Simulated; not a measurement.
All-electron atom: Tm II in [Xe] 4f13 5d1 (not the ground configuration). Calculated with a radial shooting solver on a logarithmic mesh with Libxc functionals: scalar-relativistic Kohn-Sham, PBEsol, spin-polarised, spherical densities, finite nucleus; open shells are filled with parallel spins first (spin-orbit coupling, left out, can overturn this in heavy ions); Fermi nuclear charge, rms radius 5.2256 fm.

Radial electron density D(r) = 4 pi r^2 rho(r):

r (bohr)   D(r) (e/bohr)   spin D(r)
0.0008447          4.315  -0.0000103
0.0009833          5.507  -0.0000132
0.001154           7.092  -0.0000170
0.001343           8.985  -0.0000214
0.001564           11.33  -0.0000270
0.001821           14.22  -0.0000338
0.002137           17.95  -0.0000426
0.002487           22.23  -0.0000526
0.002896           27.31  -0.0000645
0.003371           33.24  -0.0000784
0.003956           40.40  -0.0000953
0.004605           48.01   -0.000114
0.005361           56.23   -0.000134
0.006241           64.75   -0.000156
0.007324           73.57   -0.000182
0.008527           81.20   -0.000210
0.009926           87.41   -0.000243
0.01156            91.57   -0.000285
0.01356            93.22   -0.000347
0.01579            92.14   -0.000431
0.01838            89.07   -0.000551
0.0214             85.29   -0.000715
0.02491            82.71   -0.000916
0.02923            83.54    -0.00113
0.03403            89.13    -0.00123
0.03961            99.16    -0.00106
0.04612            111.2   -0.000328
0.05412            121.6     0.00143
0.063              124.6     0.00447
0.07335            119.3     0.00920
0.08539            108.1      0.0161
0.1002             97.31      0.0266
0.1167             94.96      0.0423
0.1358             101.5      0.0690
0.1581             110.2       0.116
0.1855             110.2       0.204
0.216              95.91       0.339
0.2514             73.75       0.531
0.2927             56.50       0.771
0.3435             52.63        1.04
0.3999             58.59        1.25
0.4655             62.73        1.35
0.542              57.81        1.32
0.6309             45.47        1.17
0.7404             31.54       0.960
0.8619             22.14       0.757
1.003              16.77       0.599
1.168              13.45       0.500
1.371              10.34       0.451
1.596              7.318       0.435
1.858              4.613       0.423
2.163              2.599       0.397
2.538              1.300       0.348
2.955             0.6568       0.285
3.44              0.3457       0.218
4.005             0.1923       0.152
4.699             0.1038      0.0926
5.471            0.05370      0.0505
6.369            0.02448      0.0236
7.414           0.009380     0.00919
8.701           0.002680     0.00265
10.13          0.0006140    0.000610
11.79          0.0001020    0.000102

D(r) has 4 maxima, at r = 0.0137, 0.0615, 0.171, 0.466 bohr, and minima at 0.0263, 0.112, 0.330 bohr, inside which lie 1.93, 11.11, 29.65 electrons.

The run behind this took 0.36 s of wall time on one thread (processor not recorded).
